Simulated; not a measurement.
The numbers below are computed, except where a source is named.
Q: Species: Pa III. Configuration: [Rn] 5f2 6d1 (the NIST ground configuration). Level of theory: non-relativistic Kohn-Sham, PBE, spin-polarised, spherical densities, point nucleus; open shells are filled with parallel spins first (spin-orbit coupling, left out, can overturn this in heavy ions); relativity is left out, which matters for an element this heavy (a radial shooting solver on a logarithmic mesh with Libxc functionals). Some entries of the table are withheld. Estimate them.

orbital  occ.  eigenvalue (Ry)  <r> (bohr)  <r^2> (bohr^2)
1s down     1        -7217.907     0.01662       0.0003689
1s up       1        -7217.907     0.01662       0.0003689
2s up       1        -1249.195     0.06959        0.005671
2s down     1        -1249.193     0.06959        0.005671
2p up       3        -1208.074     0.05869        0.004165
2p down     3        -1208.072     0.05869        0.004165
3s up       1        -313.9434      0.1734         0.03424
3s down     1        -313.9252      0.1734         0.03424
3p up       3        -293.8936      0.1645         0.03126
3p down     3        -293.8769      0.1645         0.03126
3d up       5        -256.4441      0.1426         0.02368
3d down     5        -256.4316      0.1426         0.02368
4s up       1        -79.10445      0.3710          0.1548
4s down     1        -79.09713      0.3710          0.1548
4p up       3        -69.90016      0.3707          0.1556
4p down     3        -69.89229      0.3707          0.1556
4d up       5        -52.75955      0.3676          0.1552
4d down     5        -52.74987      0.3676          0.1551
4f up       7        -29.07055      0.3561          0.1482
4f down     7        -29.05549      0.3560          0.1481
5s up       1        -17.85302      0.7713          0.6638
5s down     1        -17.78203      0.7705          0.6623
5p up       3        -14.33855      0.8059          0.7277
5p down     3        -14.26233      0.8048          0.7259
5d up       5         -8.23240      0.9019          0.9224
5d down     5         -8.14506      0.9004          0.9194
6s up       1         -3.47586         (1)           3.282
6s down     1         -3.37970         (2)           3.297
6p up       3         -2.49723       1.921           4.134
6p down     3         -2.40630       1.928           4.167
5f up       2         -1.53721       1.359           2.229
5f down     0         -1.43688       1.363           2.250
6d up       1         -1.12013       2.675           8.156
6d down     0         -1.04574       2.705           8.344

A: 
(1) 6s up <r> (bohr): 1.716
(2) 6s down <r> (bohr): 1.720

The run behind this took 0.37 s of wall time on one thread (processor not recorded).
